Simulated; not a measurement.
Geometry optimisation of B3C2.

```yaml
crystal:
  periodic: [false, false, false]
  atoms:
    - {symbol: B, position_ang: [-0.216220, -1.539410, 0.011670]}
    - {symbol: B, position_ang: [1.007560, 1.102830, -0.001060]}
    - {symbol: B, position_ang: [-1.043220, -0.215480, -0.017870]}
    - {symbol: C, position_ang: [0.644040, -0.433980, 0.022300]}
    - {symbol: C, position_ang: [-0.392160, 1.086050, -0.015050]}
basis:
  gaussian: {orbitals: def2-SVP}
magnetization: {spin_polarized: true, initial_magnetization: 1}
hamiltonian: {xc: pbe0, dispersion: d4}
scf: {omitted_lower_state_checks: [starts]}
output: {orbitals: {seedname: orbitals}}
relax: {f_tol: 0.02, max_steps: 100}
```

```sh
$ dft run in.yaml --threads 4 --pin off --events-out ev --progress --plain --max-ram 3916MiB
```

It prints (some lines left out):

```
Functional definition: PBE0
mean field -4084.35907225 eV, -150.0974274271 hartree, gradient 1.0e-5 eV, S^2 1.405900; 0 other end points of the search recorded, 0 dependent functions left out
relax step   1: F+E_penalty+E_count = -4084.46905533 eV  Δ(F+E_penalty+E_count) = +0.000e0 eV  max|allowed force component| = 1.672e0 eV/Å  Δτ_max = 0.0000 Å  (90 SCF iters, accepted)
mean field -4084.64227770 eV, -150.1078350354 hartree, gradient 1.7e-5 eV, S^2 1.443066; 0 other end points of the search recorded, 0 dependent functions left out
relax step   2: F+E_penalty+E_count = -4084.75183349 eV  Δ(F+E_penalty+E_count) = -2.828e-1 eV  max|allowed force component| = 1.738e0 eV/Å  Δτ_max = 0.1442 Å  (58 SCF iters, accepted)
mean field -4084.72097529 eV, -150.1107271187 hartree, gradient 3.1e-5 eV, S^2 1.477431; 0 other end points of the search recorded, 0 dependent functions left out
relax step   3: F+E_penalty+E_count = -4084.82980689 eV  Δ(F+E_penalty+E_count) = -7.797e-2 eV  max|allowed force component| = 1.541e0 eV/Å  Δτ_max = 0.1911 Å  (52 SCF iters, accepted)
mean field -4084.85353190 eV, -150.1155984842 hartree, gradient 3.1e-5 eV, S^2 1.465408; 0 other end points of the search recorded, 0 dependent functions left out
relax step   4: F+E_penalty+E_count = -4084.96248246 eV  Δ(F+E_penalty+E_count) = -1.327e-1 eV  max|allowed force component| = 5.944e-1 eV/Å  Δτ_max = 0.0497 Å  (47 SCF iters, accepted)
mean field -4084.78339705 eV, -150.1130210758 hartree, gradient 2.1e-5 eV, S^2 1.533641; 0 other end points of the search recorded, 0 dependent functions left out
relax step   5: F+E_penalty+E_count = -4084.89215283 eV  Δ(F+E_penalty+E_count) = +7.033e-2 eV  max|allowed force component| = 1.507e0 eV/Å  Δτ_max = 0.1607 Å  (48 SCF iters, rejected (line search))
mean field -4084.87696977 eV, -150.1164598101 hartree, gradient 2.1e-5 eV, S^2 1.477655; 0 other end points of the search recorded, 0 dependent functions left out
relax step   6: F+E_penalty+E_count = -4084.98597077 eV  Δ(F+E_penalty+E_count) = -2.349e-2 eV  max|allowed force component| = 4.012e-1 eV/Å  Δτ_max = 0.0788 Å  (48 SCF iters, accepted)
mean field -4084.87216612 eV, -150.1162832793 hartree, gradient 2.3e-5 eV, S^2 1.430628; 0 other end points of the search recorded, 0 dependent functions left out
relax step   7: F+E_penalty+E_count = -4084.98116176 eV  Δ(F+E_penalty+E_count) = +4.809e-3 eV  max|allowed force component| = 6.917e-1 eV/Å  Δτ_max = 0.0330 Å  (47 SCF iters, rejected (line search))
mean field -4084.88819629 eV, -150.1168723769 hartree, gradient 2.6e-5 eV, S^2 1.439211; 0 other end points of the search recorded, 0 dependent functions left out
relax step   8: F+E_penalty+E_count = -4084.99736688 eV  Δ(F+E_penalty+E_count) = -1.140e-2 eV  max|allowed force component| = 3.436e-1 eV/Å  Δτ_max = 0.0161 Å  (46 SCF iters, accepted)
mean field -4084.92397937 eV, -150.1181873808 hartree, gradient 2.1e-5 eV, S^2 1.315566; 0 other end points of the search recorded, 0 dependent functions left out
relax step   9: F+E_penalty+E_count = -4085.03470168 eV  Δ(F+E_penalty+E_count) = -3.733e-2 eV  max|allowed force component| = 4.785e-1 eV/Å  Δτ_max = 0.0485 Å  (49 SCF iters, accepted)
mean field -4084.98828995 eV, -150.1205507510 hartree, gradient 1.7e-5 eV, S^2 1.164715; 0 other end points of the search recorded, 0 dependent functions left out
relax step  10: F+E_penalty+E_count = -4085.09950732 eV  Δ(F+E_penalty+E_count) = -6.481e-2 eV  max|allowed force component| = 9.156e-1 eV/Å  Δτ_max = 0.0729 Å  (53 SCF iters, accepted)
mean field -4085.10010479 eV, -150.1246598707 hartree, gradient 1.5e-5 eV, S^2 0.999919; 0 other end points of the search recorded, 0 dependent functions left out
relax step  11: F+E_penalty+E_count = -4085.20610874 eV  Δ(F+E_penalty+E_count) = -1.066e-1 eV  max|allowed force component| = 1.413e0 eV/Å  Δτ_max = 0.1010 Å  (72 SCF iters, accepted)
mean field -4085.20375083 eV, -150.1284687926 hartree, gradient 1.7e-5 eV, S^2 0.888978; 0 other end points of the search recorded, 0 dependent functions left out
relax step  12: F+E_penalty+E_count = -4085.30712566 eV  Δ(F+E_penalty+E_count) = -1.010e-1 eV  max|allowed force component| = 1.849e0 eV/Å  Δτ_max = 0.1656 Å  (68 SCF iters, accepted)
mean field -4085.39039223 eV, -150.1353277375 hartree, gradient 1.5e-5 eV, S^2 0.955483; 0 other end points of the search recorded, 0 dependent functions left out
relax step  13: F+E_penalty+E_count = -4085.49403425 eV  Δ(F+E_penalty+E_count) = -1.869e-1 eV  max|allowed force component| = 1.895e0 eV/Å  Δτ_max = 0.0700 Å  (76 SCF iters, accepted)
mean field -4085.56648013 eV, -150.1417988484 hartree, gradient 1.8e-5 eV, S^2 1.173971; 0 other end points of the search recorded, 0 dependent functions left out
relax step  14: F+E_penalty+E_count = -4085.66998458 eV  Δ(F+E_penalty+E_count) = -1.760e-1 eV  max|allowed force component| = 1.780e0 eV/Å  Δτ_max = 0.2000 Å  (74 SCF iters, accepted)
mean field -4085.72145127 eV, -150.1474939327 hartree, gradient 1.3e-5 eV, S^2 1.201647; 0 other end points of the search recorded, 0 dependent functions left out
relax step  15: F+E_penalty+E_count = -4085.82453365 eV  Δ(F+E_penalty+E_count) = -1.545e-1 eV  max|allowed force component| = 8.448e-1 eV/Å  Δτ_max = 0.0804 Å  (74 SCF iters, accepted)
mean field -4085.77259576 eV, -150.1493734581 hartree, gradient 1.9e-5 eV, S^2 1.263880; 0 other end points of the search recorded, 0 dependent functions left out
relax step  16: F+E_penalty+E_count = -4085.87577620 eV  Δ(F+E_penalty+E_count) = -5.124e-2 eV  max|allowed force component| = 1.674e-1 eV/Å  Δτ_max = 0.0782 Å  (71 SCF iters, accepted)
mean field -4085.77287788 eV, -150.1493838256 hartree, gradient 1.5e-5 eV, S^2 1.261366; 0 other end points of the search recorded, 0 dependent functions left out
relax step  17: F+E_penalty+E_count = -4085.87611057 eV  Δ(F+E_penalty+E_count) = -3.344e-4 eV  max|allowed force component| = 9.257e-2 eV/Å  Δτ_max = 0.0298 Å  (70 SCF iters, accepted)
mean field -4085.77414352 eV, -150.1494303371 hartree, gradient 9.6e-6 eV, S^2 1.264078; 0 other end points of the search recorded, 0 dependent functions left out
relax step  18: F+E_penalty+E_count = -4085.87735061 eV  Δ(F+E_penalty+E_count) = -1.240e-3 eV  max|allowed force component| = 7.622e-3 eV/Å  Δτ_max = 0.0147 Å  (69 SCF iters, accepted)
mean field -4085.77414352 eV, -150.1494303371 hartree, gradient 9.6e-6 eV, S^2 1.264078; 0 other end points of the search recorded, 0 dependent functions left out
Total energy: -4085.87737387 eV, -150.1532239824 hartree
Atom 0 at    -0.202875    -1.613853    -0.037333 Å, force     0.006443     0.006355     0.000745 eV/Å
Atom 1 at     0.708555     0.839717     0.023853 Å, force     0.000114    -0.006450    -0.002567 eV/Å
Atom 2 at    -0.720619    -0.048794    -0.005013 Å, force     0.000864    -0.003331    -0.002797 eV/Å
Atom 3 at     0.820540    -0.627319    -0.009141 Å, force    -0.007622     0.000185     0.001813 eV/Å
Atom 4 at    -0.605601     1.450260     0.027623 Å, force     0.000201     0.003242     0.002807 eV/Å
Dipole moment:     0.275545    -0.186599    -0.001212 e Å
Checks for a lower state left out: starts
```

It took 19 s on 4 threads of Arm Neoverse V2 on a shared host.

The charge 0 doublet is spin-contaminated (final ⟨S²⟩ up to 1.26, 0.75 for a pure state). The structure comes from a short search, and lower isomers may exist.
